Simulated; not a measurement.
Species: the americium ion Am23+. Configuration: [Xe] 4f14 5d4. All-electron calculation, scalar-relativistic Kohn-Sham, r2SCAN, spin-polarised, spherical densities, finite nucleus; open shells are filled with parallel spins first (spin-orbit coupling, left out, can overturn this in heavy ions); meta-GGA in the generalised Kohn-Sham scheme; Fermi nuclear charge, rms radius 5.9048 fm. Program: a radial shooting solver on a logarithmic mesh with Libxc functionals.

Normalised radial functions P(r) = r R(r), r in bohr:

```
   r/bohr * 5d down (the largest magnitude, 1.41, reaches the edge; | marks zero)
0.0005297                             *
0.0007009                             *
  0.00092                             *
 0.001217                             *
 0.001598                             *
 0.002114                             *
 0.002775                             *
 0.003672                             *
 0.004858                             *
 0.006377                             *
 0.008437                             *
  0.01107                             *
  0.01465                             |*
  0.01923                             |*
  0.02545                             | *
  0.03367                             |   *
   0.0442                             |      *
  0.05848                             |         *
  0.07676                             |          *
   0.1016                             |         *
   0.1333                             |   *
   0.1764                      *      |
   0.2334              *              |
   0.3063                *            |
   0.4053                             |*
    0.532                             |                  *
   0.7039                             |                          *
   0.9239                             |                   *
    1.222                             |       *
    1.617                             | *
    2.123                             *
    2.809                             *
```

5d down (empty): eigenvalue -589.63 eV, 2 radial nodes at r = 0.149, 0.398 bohr, <r> = 0.726 bohr, 90 % of the charge inside 1.03 bohr.

Time and hardware: the calculation behind this needed 0.21 s on one thread (processor not recorded).
